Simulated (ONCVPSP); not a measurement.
**actinium (Ac): ONCV pseudisation with PBE, scalar-relativistic reference atom.**

Input for ONCVPSP 4.0.1:

```
# ATOM AND REFERENCE CONFIGURATION
# atsym  z   nc   nv     iexc    psfile
  Ac 89.00   13    4        4      upf
#
#   n    l    f
    1    0    2.00
    2    0    2.00
    2    1    6.00
    3    0    2.00
    3    1    6.00
    3    2   10.00
    4    0    2.00
    4    1    6.00
    4    2   10.00
    4    3   14.00
    5    0    2.00
    5    1    6.00
    5    2   10.00
    6    0    2.00
    6    1    6.00
    6    2    1.00
    7    0    2.00
#
# PSEUDOPOTENTIAL AND OPTIMIZATION
# lmax
    3
#
#   l,   rc,      ep,       ncon, nbas, qcut
    0    2.05    0.00    5    9    6.00
    1    3.30    0.00    5    9    3.50
    2    4.00    0.00    4    9    3.10
    3    3.45    0.12    4    7    3.70
#
# LOCAL POTENTIAL
# lloc, lpopt,  rc(5),   dvloc0
    4    5    2.00    0.00
#
# VANDERBILT-KLEINMAN-BYLANDER PROJECTORs
# l, nproj, debl
    0    3    0.90
    1    2    3.90
    2    1    3.60
    3    2    2.00
#
# MODEL CORE CHARGE
# icmod, fcfact, rcfact
    1    0.65    0.00
#
# LOG DERIVATIVE ANALYSIS
# epsh1, epsh2, depsh
   -3.00    5.00    0.02
#
# OUTPUT GRID
# rlmax, drl
    6.00    0.01
#
# TEST CONFIGURATIONS
# ncnf
    4
# nvcnf
#   n    l    f
    4
    6    0    2.00
    6    1    6.00
    6    2    1.00
    7    0    1.00
#
    4
    6    0    2.00
    6    1    6.00
    6    2    1.00
    7    0    0.00
#
    4
    6    0    2.00
    6    1    6.00
    6    2    0.00
    7    0    0.00
#
    5
    6    0    2.00
    6    1    6.00
    6    2    1.00
    7    0    1.00
    7    1    1.00
#
```

Command:

```bash
oncvpsp.x < Ac.dat > Ac.out
```

Output (shortened: citation, most of the input echo, consistency checks and plot data are left out):

```
ONCVPSP  (Optimized Norm-Conservinng Vanderbilt PSeudopotential)
scalar-relativistic version 4.0.1

#   n    l    f        energy (Ha)
    1    0    2.00    -3.9367596E+03
    2    0    2.00    -7.2674669E+02
    2    1    6.00    -6.0996297E+02
    3    0    2.00    -1.8122699E+02
    3    1    6.00    -1.4853843E+02
    3    2   10.00    -1.1881101E+02
    4    0    2.00    -4.5031285E+01
    4    1    6.00    -3.4345182E+01
    4    2   10.00    -2.3124342E+01
    4    3   14.00    -1.1052745E+01
    5    0    2.00    -9.6571554E+00
    5    1    6.00    -6.4360339E+00
    5    2   10.00    -2.9446859E+00
    6    0    2.00    -1.4915869E+00
    6    1    6.00    -7.3944880E-01
    6    2    1.00    -8.2770368E-02
    7    0    2.00    -1.4497874E-01

Reference configufation results
  iterations    26
  all-electron total energy (Ha)   -2.57038766D+04

Begin loop to  construct optimized pseudo wave functions
and semi-local pseudopoentials for all angular momenta

   Wellstate for l =  0  n =  8
     eigenvalue =   0.7550
     asymptotic potential =   1.2550
     half-point radius =  5.1335

Calculating optimized projector #   1

 for l=   0

    Fraction of norm inside rc  0.822416
    Optimizing pswf for qcut=   6.01 a_B^-1,  ecut=  18.04 Ha
    Residual kinetic energy error=  1.47D-05 Ha
 ERROR pspot:  first pseudo wave function has node,          program will stop
 ERROR pspot: try changing psp parameters for this l
```

The run stopped because the optimised pseudo-wave of the first projector has a node, so the radial equation cannot be inverted for a potential.

The run took about 0.26 s on one core of a shared server CPU.
